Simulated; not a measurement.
Two structures of C3H11Ga, singlet, reached by relaxing down either side of one saddle point (PBE0-D4/def2-TZVP). Energies are electronic, without zero-point energy. Computed with an electronic-structure code (basis: def2-TZVPP and def2-QZVPP); correlated methods freeze the cores. Filled d shells of the heavier atoms are correlated. The def2 sets are not built for correlating such inner shells, so the correlated values are less sure here. Extrapolation: Hartree–Fock as exp(−7.88 √X), correlation as X^−2.97. First:

```tsv
atom	x (Å)	y (Å)	z (Å)
Ga1	-0.0471	-0.0504	-0.2736
C2	-0.2101	1.8991	-0.5686
C3	-1.6643	-1.1271	0.0929
C4	1.7020	-0.9384	-0.5214
H5	0.3631	0.7375	2.2126
H6	0.4260	0.0027	2.3462
H7	-1.0341	2.3344	0.0007
H8	-0.4163	2.0849	-1.6282
H9	0.7107	2.4316	-0.3216
H10	-2.1281	-1.4165	-0.8561
H11	-1.4329	-2.0471	0.6336
H12	-2.4098	-0.5637	0.6581
H13	1.8343	-1.1863	-1.5799
H14	2.5324	-0.2890	-0.2359
H15	1.7742	-1.8714	0.0412
```

Second:

| atom | x (Å) | y (Å) | z (Å) |
| --- | --- | --- | --- |
| Ga1 | 0.1783 | -0.8403 | 0.7212 |
| C2 | -0.1421 | 2.1823 | -0.1172 |
| C3 | -1.6611 | -1.2456 | 0.1363 |
| C4 | 1.7256 | -1.0528 | -0.4831 |
| H5 | 0.0621 | 1.7890 | 0.8820 |
| H6 | 0.4311 | -0.4451 | 2.2310 |
| H7 | -1.0708 | 2.7502 | -0.0845 |
| H8 | -0.2435 | 1.3804 | -0.8501 |
| H9 | 0.6832 | 2.8287 | -0.4125 |
| H10 | -1.7585 | -1.2543 | -0.9508 |
| H11 | -1.9497 | -2.2349 | 0.5061 |
| H12 | -2.3743 | -0.5295 | 0.5503 |
| H13 | 1.4353 | -1.0463 | -1.5353 |
| H14 | 2.4695 | -0.2710 | -0.3154 |
| H15 | 2.2150 | -2.0105 | -0.2781 |

(1) Which bonds change from the first to the second?

(2) Give the saddle point's structure and its height above each. (An estimate is asked for; the value comes from the calculation.)

The T1 diagnostic stays at or below 0.012. The end structure is not quite a true minimum (one mode of 49i cm⁻¹).

Answers

(1) C₃H₉Ga ([CH3][Ga]([CH3])[CH3]) + H₂ → C₂H₇Ga ([CH3][GaH][CH3]) + CH₄; bonds formed: Ga1–H6, C2–H5; bonds broken: Ga1–C2, H5–H6.

(2) Computed: 1.430 eV above the first and 1.801 eV above the second (CCSD(T) at an estimated basis limit (MP2 extrapolated from triple and quadruple zeta, plus CCSD(T) − MP2 in triple zeta)).
| atom | x (Å) | y (Å) | z (Å) |
| --- | --- | --- | --- |
| Ga1 | 0.0566 | -0.3810 | 0.1928 |
| C2 | -0.1340 | 1.7916 | -0.1862 |
| C3 | -1.7498 | -1.1444 | 0.1617 |
| C4 | 1.8064 | -0.9436 | -0.4915 |
| H5 | 0.1394 | 1.0503 | 1.0859 |
| H6 | 0.3149 | 0.3017 | 1.8177 |
| H7 | -0.9980 | 2.3289 | 0.2105 |
| H8 | -0.3263 | 1.6162 | -1.2501 |
| H9 | 0.7563 | 2.4205 | -0.1207 |
| H10 | -2.1200 | -1.2172 | -0.8636 |
| H11 | -1.7592 | -2.1464 | 0.5951 |
| H12 | -2.4374 | -0.5172 | 0.7315 |
| H13 | 1.8098 | -0.9463 | -1.5840 |
| H14 | 2.5859 | -0.2621 | -0.1476 |
| H15 | 2.0555 | -1.9505 | -0.1515 |

Labels in which every atom is bracketed show which atoms are joined, not bond orders.

For scale, one of the runs: CCSD(T)/def2-TZVPP, 295 basis functions, launched by `dft run in.yaml --threads 8 --pin off --events-out ev --progress --plain --max-ram 19148MiB`. Hardware: 8 CPU threads of an Intel Xeon, shared host. Wall time 4.5 min; peak host memory 9.4 GiB.
